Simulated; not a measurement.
The numbers below are computed, except where a source is named.
Problem. Coulomb parameter of the 5f shell of the americium ion Am3+ in the model configuration [Rn] 5f4 6d2, as a second difference U = [E(n + 0.5) + E(n - 0.5) - 2 E(n)] / (0.5)^2 with all orbitals relaxed. "Bare": the charge of the atom changes with n. "Screened": the 6d shell takes up the change at fixed total charge, which measures U(5f,5f) + U(6d,6d) - 2 U(5f,6d). Code: a radial shooting solver on a logarithmic mesh with Libxc functionals. Model: Dirac Kohn-Sham, PBE, spin-unpolarised, spherical densities, finite nucleus; open shells are shared between the two j in proportion to 2j + 1; Fermi nuclear charge, rms radius 5.9048 fm. Estimate both.

Solution. U(bare) = 15.004 eV, U(screened by 6d) = 2.801 eV.

Cost: 5 timed runs behind this needed 0.29 to 0.34 s of wall time each (median 0.31 s), on one thread (processor not recorded).
